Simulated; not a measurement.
`F[SiH2]C[SiH](F)F` + `O[SiH3]` → `F[SiH2]O[SiH3]` + `C[SiH](F)F`  (ligand exchange at the Si–C bond)

Computed with an electronic-structure code on PBE0-D4/def2-TZVP structures; ΔE is electronic, products minus reactants. CBS: MP2 limit from def2 TZ/QZ plus the TZ coupled-cluster correction, frozen cores. Functionals use def2-TZVPP. B3LYP here is the variant with VWN-RPA as its local correlation; programs differ in this. Each species was taken in one conformer, which may not be the lowest.

Is it downhill or uphill in electronic energy at CCSD(T)/CBS, and by how much? (Best estimate.)

Computed: Downhill: ΔE = -121.6 kJ/mol.

What do these levels give: r2SCANh-D4, r2SCAN0-D4, BHLYP-D4, CAM-B3LYP-D4, ωB97X-V, B3LYP, r2SCAN0, CAM-B3LYP, MP2/def2-SVP, CCSD/def2-SVP, MP2/def2-TZVPP, HF/CBS(def2)? (Estimate.)

The calculation gave: r2SCANh-D4 -120.5, r2SCAN0-D4 -121.7, BHLYP-D4 -131.3, CAM-B3LYP-D4 -127.7, ωB97X-V -119.9, B3LYP -127.3, r2SCAN0 -122.4, CAM-B3LYP -129.5, MP2/def2-SVP -120.5, CCSD/def2-SVP -121.8, MP2/def2-TZVPP -122.5, HF/CBS(def2) -146.3 kJ/mol.

What do rigid-rotor, harmonic-oscillator terms from PBE0-D4/def2-TZVP frequencies (298.15 K, 1 bar) make of the CCSD(T)/CBS value? (Estimate.)

The program gave: ΔZPE = +2.4 kJ/mol, ΔH = -119.5 kJ/mol, ΔS = 8 J/(mol·K), ΔG = -121.8 kJ/mol. Modes under 50 cm⁻¹ make the entropy rough.

Largest T1 diagnostic among the species: 0.012.

In def2-TZVPP, CCSD(T) changes the Hartree–Fock value by +21.9 kJ/mol (the triples alone add +3.1 kJ/mol) and MP2 by +21.2 kJ/mol. Leaving LDA and LC-ωPBE aside and taking each functional with its dispersion term where it has one, the values, not all of them listed here, spread over 24.7 kJ/mol, from BHLYP-D4 to revPBE-D4. From PBE to PBE0 (25 % exact exchange), in def2-TZVPP and without D4, ΔE moves by −4.8 kJ/mol.

Wall times of runs on species here (6 to 11 atoms): revPBE-D4/def2-TZVPP single point (4 runs), 0.8 to 2.6 s each; BHLYP-D4/def2-TZVPP single point (4 runs), 1 to 4.5 s each; CCSD(T)/def2-SVP single point (4 runs), 0.4 to 6.5 s each; r2SCANh-D4/def2-TZVPP single point (4 runs), 1.9 to 6 s each; PBE0-D4/def2-TZVP relaxation (4 runs), 6 to 56 s each; PBE0-D4/def2-TZVP vibrational analysis (4 runs), 22 s to 2.6 min each. They ran on 2 to 4 threads of AMD EPYC 7R13 or Intel Xeon at 2.6 GHz (where recorded). Some hosts were shared, so the times are rough. The program was a development build.
